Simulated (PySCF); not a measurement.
## Finite-field polarisability of P⁻ (phosphorus, charge -1)

[Ne] 3s2 3p4, high-spin 3P determinant. Computed with PySCF 2.14 in aug-cc-pVQZ-DK (7s6p4d3f2g, 84 functions), with scalar relativity by spin-free X2C-1e. Frozen: [Ne]. Energy changes in a uniform field (μhartree):

| axis | F (au) | HF | MP2 | CCSD | CCSD(T) |
| --- | --- | --- | --- | --- | --- |
| x | 0.0019 | -104.640 | -113.905 | -112.994 | -116.223 |
| x | 0.0038 | -418.873 | -456.034 | -452.437 | -465.391 |
| y | 0.0014 | -102.674 | -109.176 | -108.633 | -112.485 |
| y | 0.0028 | -412.473 | -435.748 | -435.463 | -450.604 |

By symmetry the remaining axis equals x.

Task: Derive α along x at CCSD(T) from the two fields.

Result: With ΔE = −αF²/2 − γF⁴/24, α = −(16 ΔE(F) − ΔE(2F))/(6F²) = 64.37 bohr³.

Task: And the mean polarisability at each level?

Result: The components xx, yy, zz at CCSD(T) are 64.37, 114.7, 64.37, the third axis being equal by symmetry to one of the two computed. Means: HF 73.51, MP2 79.22, CCSD 78.64, CCSD(T) 81.15 bohr³.

The polarisability of an anion needs two sets of diffuse s and p functions; this basis lacks them, so these values show the method and not the converged property.
